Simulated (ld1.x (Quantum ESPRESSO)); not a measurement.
**radium (Ra): PAW pseudisation with LDA (PZ), scalar-relativistic reference atom.**

- Element: radium
- Generator: ld1.x (Quantum ESPRESSO) 7.5
- Type: PAW
- Functional: LDA (PZ)
- Relativity: scalar-relativistic
- Frozen core: [Xe] 4f14 5d10
- Valence charge: 10
- Reference configuration: 6s2 6p6 6d0 7s2 7p0
- Partial waves: 6s (bound): rcut 2.10, rcutus 2.35 bohr; 7s (bound): rcut 2.10, rcutus 2.35 bohr; 6p (bound): rcut 3.45, rcutus 3.75 bohr; 7p (bound, empty): rcut 3.45, rcutus 3.75 bohr; 6d (bound, empty): rcut 3.45, rcutus 4.75 bohr; 6d channel at 0.4 Ry: rcut 3.45, rcutus 4.75 bohr
- Local potential: all-electron potential smoothed inside 3.90 bohr (lloc = -1)
- Core correction: a·sin(br)/r model core, default radius (ld1.x builds one for every PAW set, though the input has nlcc=.false.)
- Augmentation charge: PSQ, inside the norm-conserving radii

All-electron outer shells of the reference configuration (LDA (PZ), scalar-relativistic, ld1.x):

```
shell  level (eV)  outermost node (bohr)  outermost maximum (bohr)
   5p     -159.60                   0.43                      0.77
   5d      -69.25                   0.46                      0.88
   6s      -35.18                   0.86                      1.51
   6p      -16.70                   0.98                      1.84
   7s       -3.42                   1.99                      4.00
   6d       -1.44                   1.22                      3.03
   7p       -1.06                   2.56                      5.74
```

What the tests gave:

```json
{"Cutoffs needed": "8 Ry and 12 Ry (the cutoffs (Ry, on a coarse ladder) from which the occupation-weighted sum of valence levels, in a spherical-Bessel basis at the reference potential, stays within 10 and 1 mRy of its value at 400 Ry)", "Ghost test": "no extra level below or beside the all-electron valence levels (s, p, d, f tested) (spherical-Bessel basis up to 400 Ry, 20 bohr box)", "Configuration tests": "test run stopped at test 7 of 9 (negative rho)", "Lowest eigenvalue of the overlap operator": "0.10 (p channel)", "Density cutoff estimated by the generator": "76 Ry"}
```

Generation and tests took about 2.5 s on one core of a shared server CPU.
